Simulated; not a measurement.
Reactions of C₃H₁₀O₄Ti, SMILES `C[O][Ti]([OH])([O]C)[O]C`.

Isolated molecules relaxed with PBE0-D4/def2-TZVP; ΔE leaves out vibrations. CCSD(T)/CBS adds triple-zeta CCSD(T) − MP2 to the extrapolated MP2 energy (def2 sets, frozen cores). This one scheme is used for every species. DFT in def2-TZVPP. B3LYP here is the variant with VWN-RPA as its local correlation; programs differ in this. For Ti outer-core shells are correlated without core-valence functions, which leaves a few kJ/mol of doubt a bond. Scalar relativity is left out up to krypton. Each species was taken in one conformer, which may not be the lowest.

```tsv
reaction	CCSD(T)/CBS(def2) (kJ/mol)
`C[O][Ti]([OH])([O]C)[O]C` + CH₃SH → `C[O][Ti]([OH])([O]C)[S]C` + CH₃OH	24
`C[O][Ti]([OH])([O]C)[O]C` + `O[Si](O)(O)O` → `C[O][Ti]([O]C)([O]C)[O][Si](O)(O)O` + H₂O	-36
`C[O][Ti]([OH])([O]C)[O]C` + CH₃OH → `C[O][Ti]([O]C)([O]C)[O]C` + H₂O	?
`C[O][Ti]([OH])([O]C)[O]C` → `CC(C)[O][Ti]([OH])([OH])[OH]`	-128
`C[O][Ti]([OH])([O]C)[O]C` + HCl → `C[O][Ti]([Cl])([O]C)[O]C` + H₂O	-56
```

**Question.** Fill in the missing values. (Best estimate.)

**Answer.** The calculation gave: `C[O][Ti]([OH])([O]C)[O]C` + CH₃OH → `C[O][Ti]([O]C)([O]C)[O]C` + H₂O: -13.7 kJ/mol.

Largest T1 diagnostic: 0.022, for `C[O][Ti]([OH])([O]C)[S]C`.

Wall-clock times of runs on species here: PBE0-D4/def2-TZVP relaxation (11 runs), 0.65 s to 2 min each. They ran on 2 to 11 threads of AMD EPYC 7R13 or Intel Xeon 6975P-C (where recorded), plus one NVIDIA H100 GPU for 6 of the runs. Some shared hosts and GPUs; development build.
